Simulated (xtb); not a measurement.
The aim was a calculation of chlorine atom (Cl), doublet with GFN2-xTB (xtb 6.7.1).

Here is a job for xtb.
```
$ xtb mol.xyz --gfn 2 --chrg 0 --uhf 1 --alpb methaonl --json

# file mol.xyz
1

Cl     0.00000000     0.00000000     0.00000000
```

It wrote (shortened):

```
   ID    Z sym.   atoms
    1   17 Cl     1

           -------------------------------------------------
          |                Calculation Setup                |
           -------------------------------------------------

########################################################################
[ERROR] Program stopped due to fatal error
-2- Could not setup defaults
-1- solv_model_loadInternalParam: solvent: 'methaonl' is not parametrized
########################################################################
```

**Question.** Why isn't this the intended calculation, and what should change?

**Answer.** The solvent name is misspelt. The program stops before any SCF cycle: `-1- solv_model_loadInternalParam: solvent: 'methaonl' is not parametrized`. Mend: a solvent from the ALPB list, or none as in the mended run.
```diff
-$ xtb mol.xyz --gfn 2 --chrg 0 --uhf 1 --alpb methaonl --json
+$ xtb mol.xyz --gfn 2 --chrg 0 --uhf 1 --json
```
The mended run converges to -4.48253 Eh.
